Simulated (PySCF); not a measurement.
Isomers of C7H12OSi, one GFN2-xTB conformer each. Single-point energies are computed at PBE0/pcSseg-1 (PySCF, gas phase, no added dispersion term), electronic only.

Problem. Rank them by PBE0/pcSseg-1 energy, lowest first (kJ/mol).
A. `[CH:1]#[C:2][SiH2:3][O:4][CH2:5]/[CH:6]=[CH:7]/[CH2:8][CH3:9]` with C2–Si3–O4–C5 -58°, Si3–O4–C5–C6 180°, O4–C5–C6–C7 124°, C6–C7–C8–C9 118°
B. `[CH:1]#[C:2][C@:3]([CH3:4])([SiH2:5][CH3:6])[C:7]([CH3:8])=[O:9]` with C2–C3–Si5–C6 179°, C2–C3–C7–C8 24°
C. `[CH3:1][CH2:2][C:3]1=[CH:4][Si@H:5]([CH3:6])[CH:7]=[CH:8][O:9]1` with C1–C2–C3–C4 104°
D. `[CH3:1][CH2:2][CH2:3][C:4](=[O:5])[CH2:6][C:7]#[C:8][SiH3:9]` with C1–C2–C3–C4 -179°, C2–C3–C4–O5 1°, C3–C4–C6–C7 49°

Solution. C (0.0), B (136.6), D (137.8), A (143.5).

As drawn, the highest has a C≡C bond and an Si–O bond, which the lowest lacks. Neighbours about 10 kJ/mol apart or less (C#C[C@](C)([SiH2]C)C(C)=O and CCCC(=O)CC#C[SiH3]; CCCC(=O)CC#C[SiH3] and C#C[SiH2]OC/C=C/CC) can change places with a better method, another conformer or zero-point energy. GFN2-xTB itself gives, in the same order: 0.0, 95.2, 60.3, 25.0. Both levels put the same isomer lowest; measured from each level's own lowest isomer, the values differ by up to 118.5 kJ/mol (C#C[SiH2]OC/C=C/CC: 25.0 against 143.5).

Problem. Which frontier levels, dipoles and rotational constants go with these structures?

Solution. 
| SMILES | HOMO (eV, PBE0/pcSseg-1) | LUMO (eV) | dipole (D) | A, B, C (MHz) |
| --- | --- | --- | --- | --- |
| CCC1=C[Si@H](C)C=CO1 | -6.59 | -0.15 | 0.76 | 2379, 904.8, 751.1 |
| C#C[C@](C)([SiH2]C)C(C)=O | -7.06 | -0.62 | 1.82 | 1622, 1215, 975.4 |
| CCCC(=O)CC#C[SiH3] | -7.28 | -0.69 | 2.21 | 1824, 576.7, 460.3 |
| C#C[SiH2]OC/C=C/CC | -7.32 | -0.39 | 1.31 | 4399, 417.5, 392.9 |

Timing: 4 timed runs behind this (PBE0/pcSseg-1 NMR shielding; inputs of 21 atoms) took 45 s to 2.8 min of wall time each, on one thread of various Arm Neoverse and Intel Xeon processors. The hosts were shared, so the times are rough.
